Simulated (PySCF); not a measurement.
Spectrum to structure. Computed with PySCF, TDDFT B3LYP/def2-SVPD, vertical, gas phase, core orbitals frozen in the response. Geometries: GFN2-xTB, one conformer each.

| state | λ (nm) | f |
| --- | --- | --- |
| S1 | 203.5 | 0.0025 |
| S2 | 193.2 | 0.226 |
| S3 | 192.5 | 0.028 |
| S4 | 175.3 | 0.0013 |
| S5 | 174.6 | 0.0016 |
| S6 | 173.4 | 0.0012 |
| S7 | 167.3 | 0.050 |
| S8 | 160.7 | 0.0039 |

Problem. Which structure fits?
A. `C=C/C=C\C(=C)Cl`
B. `ClC[C@@H]1[C@H]2C[C@@H]12`
C. `ClC1=CCCC1`

Solution. C. Its S1 lies at 6.09 eV; the nearest of the others has S1 at 6.65 eV. S1 is HOMO→LUMO+1 (95%). Löwdin shares by element: HOMO carbon 62% or more, chlorine 21% (atoms not listed hold the other 17%); LUMO carbon 62% or more, chlorine 11%, hydrogen 7% or more (atoms not listed hold the other 20%). At the same level the other candidates give, for their lowest levels:
- `ClC[C@@H]1[C@H]2C[C@@H]12`: 186 nm (f 0.002); 175 nm (f 0.007); 174 nm (f 0.008); 173 nm (f 0.006); 170 nm (f 0.039); T1 6.33 eV; HOMO -7.31, LUMO 0.21 eV
- `C=C/C=C\C(=C)Cl`: 269 nm (f 0.828); 235 nm (f 0.002); 223 nm (f 0.000); 221 nm (f 0.000); 204 nm (f 0.029); T1 2.50 eV; HOMO -6.30, LUMO -1.89 eV
Triplets come from the Tamm–Dancoff approximation.

Cost: 3 timed runs behind this (TDDFT B3LYP/def2-SVPD; inputs of 13 to 14 atoms) needed 18 to 48 s of wall time each, on one thread of AMD EPYC 7R13 or Arm Neoverse N1 (where recorded). Some hosts were shared with other jobs, which can slow a run.
